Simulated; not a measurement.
Values are calculated unless marked as measured or tabulated.
Numerical settings for the berkelium ion Bk+, [Rn] 5f9 7s1. Level of theory: scalar-relativistic Kohn-Sham, PBE, spin-polarised, spherical densities, point nucleus; open shells are filled with parallel spins first (spin-orbit coupling, left out, can overturn this in heavy ions) (a radial shooting solver on a logarithmic mesh with Libxc functionals). The defaults (mesh step 0.008 in ln r, mesh end at 40 bohr or more with all orbitals vanishing there, Anderson mixing 0.5 over 9 steps, residual threshold near 1e-9 with the energy settled to 1e-9 hartree or 1e-11 of itself, here a cap of 75 iterations) give E = -32077.348 hartree and 5f at -8.357 eV in 15 iterations. Times are rough (one thread of a shared host). Changes against that run (0 stands for a change within the tolerance of the run):

\begin{tabular}{lrrrrr}
setting & iterations & converged & E (mhartree) & e(5f) (meV) & CPU (s) \\ \hline
mesh step in ln r 0.2 & 4 & no & diverged & - & 0.02 \\
mesh step in ln r 0.005 & 15 & yes & 0 & 0 & 0.81 \\
mesh step in ln r 0.05 & 15 & yes & +0.668 & -0.0687 & 0.12 \\
mesh end (bohr) 20 & 15 & yes & 0 & 0 & 0.5 \\
mesh end (bohr) 8 & 16 & yes & +2.72 & +111 & 0.5 \\
residual threshold 0.001 & 11 & yes & 0 & +0.483 & 0.42 \\
residual threshold 1e-16 & 75 & no & 0 & 0 & 1.1 \\
mixing 0.2 & 20 & yes & 0 & 0 & 0.68 \\
linear mixing, mixing 0.2 & 75 & no & 0 & 0 & 1.9 \\
linear mixing, mixing 0.05 & 75 & no & -51.7 & -166 & 2.4 \\
mixing history 2 & 25 & yes & 0 & 0 & 0.73 \\
iteration cap 2 & 2 & no & -323 & -1.64e+04 & 0.11 \\
\end{tabular}

Settings that end as converged yet miss the energy by more than 1 mhartree: mesh end (bohr) 8 (+0.00272 hartree). A mesh that ends early acts as a hard wall.

Hardware for the timed runs behind this: one thread of Arm Neoverse N1. The machines were shared with other jobs.
